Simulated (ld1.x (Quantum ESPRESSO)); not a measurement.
The numbers below are computed, except where a source is named.
# Pseudopotentials across the periodic table

Generated with ld1.x 7.5 (TM, RRKJ, ultrasoft, PAW), atompaw 4.2 or ONCVPSP 4.0.1. The cutoff is in Ry: for ld1.x and atompaw files where the sum of valence levels is converged to 10 mRy in a Bessel basis, for ONCV files where the hardest occupied wave has 1 mHa per electron of residual kinetic energy. The error is the largest all-electron minus pseudo excitation energy over each file’s own four to seven test configurations (ionisations up to +4, promotions, holes and added fractions of an electron), all of which were solved. The labels leave out finer settings (local radius, basis sizes, second energies), which also bear on the numbers. Spin-polarised tests are not counted. The rows are a selection from randomly drawn settings: files with unsolved tests, undetermined cutoffs or missed reference levels are left out.

A true bound ghost makes a file unfit for plane-wave use even where its test errors are small: the radial tests pick states by their node count and pass the ghost by.

| element | potential | cutoff (Ry) | largest error (meV) | bound ghosts |
| --- | --- | --- | --- | --- |
| O | PAW, PBE, scalar-relativistic, rc 0.85/1.60 (sp), local smoothed, core correction yes, reference 2s1.75 2p4.25 | 30 | +110 | none |
| Tl | TM semilocal, PBE, scalar-relativistic, rc 2.25/2.15/1.95 (spd), local p, core correction yes, reference 6s1.75 6p1.25 | 21 | -329 | none |
| Pb | RRKJ, PBEsol, scalar-relativistic, rc 1.60/2.10/2.00 (spd), local s, core correction yes, reference 5d10 6s2 6p1 | 50 | -110 | none |
| Md | TM, PBE, fully relativistic, rc 1.70/2.05/2.65 (spd), local s, core correction yes, reference 6s2 6p6 6d0 7s0 7p0 | 50 | +1930 | p1/2 |

Question: Fill in the row for Al: TM, LDA (PZ), scalar-relativistic, rc 2.30/2.05 (sp), local smoothed, core correction yes, reference 3s2 3p1.

Answer: cutoff 8 Ry, largest error +33 meV, bound ghosts: none.

Question: Fill in the row for Tl: ultrasoft, PBE, scalar-relativistic, rc 2.40/2.40/2.40 (spd), local smoothed, core correction yes, reference 5d10 6s2 6p1.

Answer: cutoff 18 Ry, largest error -120 meV, bound ghosts: s.

Question: Fill in the row for Pm: TM semilocal, revPBE, scalar-relativistic, rc 3.80/4.20/2.65/3.55 (spdf), local p, core correction no, reference 5d1 6s1.75 6p0.25.

Answer: cutoff 12 Ry, largest error +164 meV, bound ghosts: none.

Run times: 7 timed runs behind this needed 1.2 to 3 s of wall time each (median 1.9 s), on one thread (processor not recorded).
